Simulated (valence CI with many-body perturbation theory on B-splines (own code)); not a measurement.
Results of a calculation; reference values are marked as such.
**Sensitivity of CI+MBPT for No⁹⁷⁺**

Method: valence CI with perturbative core correlation (CI+MBPT): three valence electrons over a frozen Dirac-Fock core [He], radial functions for each j: 6 s, 6 p, 5 d, 3 f, 1 g, with the one-electron correlation potential Σ1, the two-electron term Σ2, the three-electron term Σ3, Breit, model QED; selected CI, second order for the rest, scaled by the run's own slope (own B-spline code, finite nucleus).

No measured spectrum was set against this ion. As an estimate, large intervals hold to a few tenths of a per cent, small ones and those within an open d or f shell to about a per cent.

The reference run has the lowest level (2s^2 2p1/2) J=1/2 and an ionisation energy of 41189.1 eV. Its largest variational space holds 3108 state functions.

Levels are named by their leading jj configuration (3d3/2^4 stands for four electrons in 3d with j = 3/2), which in mixed levels can hold well under half, so a name can repeat and another be missing. Letters in brackets count levels of one name in rising energy.

Changed runs:
A. box radius (bohr) 0.59559 → 0.89
B. scale of Σ1 1 → 0.9
C. hole-hole ladder in Σ2 on → off
D. scale of Σ1 1 → 0 (bad on purpose)

Excitation energies of the reference run in eV, and shifts in cm⁻¹:

```
                     Level  Reference       A       B        C      D
        (2s 2p1/2^2) J=1/2        486    +510    +575     -352  +5746
        (2s^2 2p3/2) J=3/2       6885     +74    -535      -33  -5349
(2s 2p1/2 2p3/2) J=3/2 [a]       7223    +543     +34     -421   +335
    (2s 2p1/2 2p3/2) J=5/2       7264    +553     +35     -421   +348
(2s 2p1/2 2p3/2) J=3/2 [b]       7391    +558     +34     -421   +340
    (2s 2p1/2 2p3/2) J=1/2       7394    +562     +34     -421   +342
     (2p1/2^2 2p3/2) J=3/2       7882    +917    +598     -315  +5980
        (2s 2p3/2^2) J=5/2      14131    +592    -513     -421  -5125
        (2s 2p3/2^2) J=1/2      14307    +598    -514     -342  -5137
        (2s 2p3/2^2) J=3/2      14308    +603    -513     -421  -5130
     (2p1/2 2p3/2^2) J=3/2      14682    +947     +68     -421   +677
     (2p1/2 2p3/2^2) J=5/2      14698    +947     +68     -421   +681
    Ionisation energy (eV)    41189.1  +0.011  -0.096  -0.0047   -1.0
```

Run times: 4 timed runs behind this took 7.2 to 8.2 s of wall time each, on one thread of Arm Neoverse N1. The hosts were shared with other jobs.
